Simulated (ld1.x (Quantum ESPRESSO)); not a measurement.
**Cutoff test, Tb, RRKJ**

```
Element                 : Tb
Generator               : ld1.x (Quantum ESPRESSO) 7.5
Type                    : norm-conserving RRKJ (Kleinman–Bylander form)
Functional              : LDA (PZ)
Relativity              : scalar-relativistic
Frozen core             : [Kr] 4d10 5s2
Valence charge          : 17
Reference configuration : 4f9 5p6 5d1 6s1 6p0
Partial waves           : 5p (bound): rc 2.25 bohr; 5d (bound): rc 2.35 bohr; 4f (bound): rc 1.10 bohr; 6s (bound): rc 2.80 bohr
Local potential         : the s channel
Core correction         : none
```

The pseudo-atom Hamiltonian at the reference potential is diagonalised in spherical Bessel functions j_l(qr) that vanish at 20 bohr, with q² up to the cutoff. All-electron valence levels (Ry): 5p -1.7698, 6p -0.0861, 5d -0.0785, 4f -0.1762, 6s -0.2660.

Question: How do the lowest levels (Ry) of each channel move with the cutoff, and are there ghosts?

Answer:

```tsv
cutoff (Ry)	p #1	p #2	p #3	d #1	f #1	s #1	s #2	Σ f·Δε (mRy)
8	-1.6594	-0.0712	0.0478	-0.0431	0.0847	-0.2646	-0.0065	3047.2
18	-1.7681	-0.0720	0.0475	-0.0784	0.0847	-0.2658	-0.0068	2358.4
35	-1.7698	-0.0720	0.0475	-0.0785	0.0847	-0.2660	-0.0068	2348.2
55	-1.7698	-0.0720	0.0475	-0.0785	0.0847	-0.2660	-0.0068	2347.9
90	-1.7698	-0.0720	0.0475	-0.0785	0.0846	-0.2660	-0.0068	2347.7
140	-1.7698	-0.0720	0.0475	-0.0785	-0.0699	-0.2660	-0.0068	956.9
230	-1.7698	-0.0720	0.0475	-0.0785	-0.1756	-0.2660	-0.0068	5.9
400	-1.7698	-0.0720	0.0475	-0.0785	-0.1762	-0.2660	-0.0068	0.0
```

Result: no extra level below or beside the all-electron valence levels (p, d, f, s tested); 10 mRy is reached at 230 Ry and 1 mRy at over 300 Ry.

No test is counted, since the test run did not reproduce the reference configuration.

The run behind this needed 5.1 s of wall time on one thread (processor not recorded).
